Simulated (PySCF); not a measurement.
## Substituent chemical shifts

Parent skeleton `[CH3:1][S+:2]([CH3:3])[AlH3-:4]`; one hydrogen on atom 1 is replaced by X. Hydrogens on one atom are averaged.

- geometry from PBE0-D3(BJ)/def2-SVP
- GIAO PBE0/pcSseg-1 shieldings
- program: PySCF 2.14.0 with density-fitted response routines
- fast rotation and ring inversion assumed for equivalent nuclei, no solvent model, single conformer, non-relativistic

References, each an isolated molecule treated in the same way: $^{13}$C (σ = 184.41 ppm), $^{1}$H (σ = 31.27 ppm) vs TMS; CS2 for $^{33}$S (σ = 495.66 ppm); $^{27}$Al (σ = 489.28 ppm) vs AlH4-.

Parent (X = H): C1 24.0, S2 -92.0, C3 24.0, Al4 74.1, H(C1) 2.12, H(C3) 2.12, H(Al4) 3.99 ppm. Effects are Δδ = δ(X) − δ(H), positive for deshielding.

Problem. Order these by the shift of C1, most shielded first.
A. X = 2-furyl
B. X = OCOCH3
C. X = OSiH3
D. X = nPr
E. X = SO2CH3

Solution. A (+11.5 ppm), D (+21.3 ppm), E (+39.2 ppm), B (+42.1 ppm), C (+54.3 ppm).

Problem. Order these by the shift of Al4, most shielded first.
A. X = SO2CH3
B. X = 2-furyl
C. X = OCOCH3
D. X = nPr

Solution. B (-6.8 ppm), C (-3.0 ppm), D (+0.4 ppm), A (+3.7 ppm).

Time and hardware: 6 timed runs behind this (PBE0/pcSseg-1 NMR shielding; inputs of 13 to 22 atoms) took 23 to 46 s of wall time each (median 41 s), on one thread of Arm Neoverse N1 or Arm Neoverse V1. The hosts were shared with other jobs.
